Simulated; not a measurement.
Reactions of `[CH3][AlH][SiH2]F`.

Isolated molecules relaxed with PBE0-D4/def2-TZVP; ΔE leaves out vibrations. CBS: MP2 limit from def2 TZ/QZ plus the TZ coupled-cluster correction, frozen cores. This one scheme is used for every species. Functionals use def2-TZVPP. For Ge, Se outer-core shells are correlated without core-valence functions, which leaves a few kJ/mol of doubt a bond. Scalar relativity is left out up to krypton. One conformer a species, not always the lowest.

| reaction | PBE-D4 (kJ/mol) | B2PLYP (kJ/mol) |
| --- | --- | --- |
| `[CH3][AlH][SiH2]F` + `C[SeH]` → `[CH3][AlH][Se]C` + `F[SiH3]` | -118 | -133 |
| `[CH3][AlH][SiH2]F` + `N=CF` → `F/C=N/[SiH2]F` + `[CH3][AlH2]` | -57 | -79 |
| `[CH3][AlH][SiH2]F` + `N[SiH2][SiH3]` → `F[SiH2]N[SiH2][SiH3]` + `[CH3][AlH2]` | -69 | -90 |
| `[CH3][AlH][SiH2]F` + `B[SiH2]COC` → `B[SiH2][CH2][AlH][CH3]` + `CO[SiH2]F` | -206 | -226 |
| `[CH3][AlH][SiH2]F` + `O[SiH2]O` → `[CH3][AlH][O][SiH2]O` + `F[SiH3]` | -148 | -181 |
| `[CH3][AlH][SiH2]F` → `[CH3][AlH2]` + `F[SiH]` | 205 | 188 |
| `[CH3][AlH][SiH2]F` + GeH₄ → `F[SiH2][AlH][GeH3]` + CH₄ | -42 | -34 |
| `[CH3][AlH][SiH2]F` + `N[SiH3]` → `F[SiH2][AlH][NH][SiH3]` + CH₄ | -111 | -116 |
| `[CH3][AlH][SiH2]F` + `CC(C)F` → `CC(C)(C)F` + `F[SiH2][AlH2]` | 33 | 32 |
| `[CH3][AlH][SiH2]F` + `[AlH3]` → `[CH3][AlH][SiH2][AlH2]` + H–F | 67 | 101 |

Question: Give the CCSD(T)/CBS values in the same order. (Estimate.)

Answer: the program gave: -135, -73, -90, -234, -176, 196, -37, -117, 27, 88 kJ/mol.

Largest T1 diagnostic: 0.015, for `F[SiH]`.

Wall-clock times of runs on species here (2 to 15 atoms): PBE-D4/def2-TZVPP single point (26 runs), 0.2 to 6 s each on 2 to 4 threads; CCSD(T)/def2-TZVPP single point (26 runs), 0.25 s to 20 min each on 2 to 4 threads, plus one NVIDIA H100 GPU for one of the runs. They ran on various AMD EPYC and Arm Neoverse processors (where recorded). Some hosts and some GPUs were shared, and the program was a development build.
